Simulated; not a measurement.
Reactions of C₂H₈AlGaO, SMILES `CO[CH2][AlH][GaH2]`.

Isolated molecules relaxed with PBE0-D4/def2-TZVP; ΔE leaves out vibrations. CCSD(T)/CBS adds triple-zeta CCSD(T) − MP2 to the extrapolated MP2 energy (def2 sets, frozen cores). This one scheme is used for every species. Double bonds are as drawn, so ΔE can hold a change between cis and trans. Functionals use def2-TZVPP. For Ga outer-core shells are correlated without core-valence functions, which leaves a few kJ/mol of doubt a bond. Scalar relativity is left out up to krypton. One conformer a species, not always the lowest. Close contacts that the SMILES don't draw, and that count in the energies: Ga···O 2.22 Å in `CO[CH2][AlH][GaH2]`.

```csv
reaction,r2SCAN-D4 (eV),CCSD(T)/CBS(def2) (eV)
`CO[CH2][AlH][GaH2]` + `[CH3][AlH][Cl]` → `[CH3][Al]([Cl])[GaH2]` + `CO[CH2][AlH2]`,0.27,0.24
`CO[CH2][AlH][GaH2]` + CH₃SH → `C[S][GaH2]` + `CO[CH2][AlH2]`,-0.55,-0.55
`CO[CH2][AlH][GaH2]` + H₂O → `CO[CH2][AlH][OH]` + `[GaH3]`,-0.95,-0.87
`CO[CH2][AlH][GaH2]` + HCl → `[Cl][GaH2]` + `CO[CH2][AlH2]`,-0.85,-0.84
`CO[CH2][AlH][GaH2]` + CH₄ → `CO[CH2][AlH][CH3]` + `[GaH3]`,0.62,0.64
`CO[CH2][AlH][GaH2]` + `O/C(F)=N/[SiH3]` → `O/[C]([GaH2])=N/[SiH3]` + `CO[CH2][AlH][F]`,-1.81,-2.00
`CO[CH2][AlH][GaH2]` + H–F → `CO[CH2][AlH][F]` + `[GaH3]`,-1.47,-1.39
`CO[CH2][AlH][GaH2]` + `CC=C=N` → `CO[CH2][AlH][CH3]` + `N=C=[CH][GaH2]`,-0.41,-0.34
`CO[CH2][AlH][GaH2]` + H₂ → `CO[CH2][AlH2]` + `[GaH3]`,0.38,0.36
`CO[CH2][AlH][GaH2]` + `C=N[SiH](O)F` → `CO[CH2][AlH][F]` + `C=N[SiH](O)[GaH2]`,0.19,0.19
```

Largest T1 diagnostic: 0.015, for `N=C=[CH][GaH2]`.

Wall-clock times of runs on species here (2 to 14 atoms): PBE0-D4/def2-TZVPP single point (22 runs), 0.05 to 7 s each on 2 to 4 threads, plus one NVIDIA H100 GPU for one of the runs; PBE0-D4/def2-TZVP vibrational analysis (19 runs), 0.15 s to 5.1 min each on 2 to 4 threads, plus one NVIDIA H100 GPU for 3 of the runs. They ran on various AMD EPYC, Arm Neoverse and Intel Xeon processors (where recorded). Some hosts and some GPUs were shared, so the times are rough. The program was a development build.
